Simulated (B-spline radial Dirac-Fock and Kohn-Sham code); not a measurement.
## Dipole and non-dipole photoemission parameters of Pu 6p3/2

System: the Pu atom, configuration 1s2 2s2 2p6 3s2 3p6 3d10 4s2 4p6 4d10 4f14 5s2 5p6 5d10 5f6 6s2 6p6 7s2; threshold 22.85 eV (orbital energy of the model). The computed values come from a B-spline atomic structure program: Dirac-Hartree-Slater photoionisation with a Latter tail; cross sections with all multipoles, angular parameters from the dipole term and its interference with E2.

For linearly polarised light dσ/dΩ = σ/(4π) [1 + β P₂(cos θ) + (δ + γ cos²θ) sin θ cos φ], with θ from the polarisation vector and φ the angle between the beam and the projection of the electron momentum on the plane normal to the polarisation.

```csv
hν (eV),σ (kb),β,γ,δ
60.1,915,1.550,0.249,-0.017
84,365,0.792,0.317,-0.027
100,244,0.364,0.275,-0.025
103,229,0.296,0.263,-0.024
104,224,0.274,0.259,-0.023
106,216,0.232,0.251,-0.022
200,77.0,-0.272,-0.052,0.027
504,24.2,0.553,0.146,0.039
575,20.4,0.674,0.198,0.035
600,19.3,0.711,0.214,0.033
662,16.9,0.796,0.249,0.029
800,13.0,0.945,0.302,0.021
807,12.9,0.951,0.303,0.021
1000,?,?,?,?
1080,8.43,1.150,0.338,0.008
1180,7.37,1.203,0.336,0.005
2370,2.40,1.525,0.152,-0.007
2910,1.68,1.592,0.071,-0.006
3060,1.54,1.606,0.052,-0.005
3380,1.28,1.633,0.018,-0.003
3420,1.26,1.636,0.014,-0.003
3830,1.02,1.664,-0.018,-0.001
4670,0.701,1.705,-0.050,0.004
6000,0.428,1.744,-0.031,0.011
7050,0.308,1.762,0.025,0.016
7290,0.287,1.765,0.041,0.017
9780,0.153,1.782,0.260,0.025
10600,0.128,1.784,0.344,0.028
12000,0.0964,1.784,0.492,0.031
15000,0.0572,1.776,0.817,0.038
```

Q: Give the values at 1000 eV.

A: σ = 9.45 kb, β = 1.101, γ = 0.335, δ = 0.011.
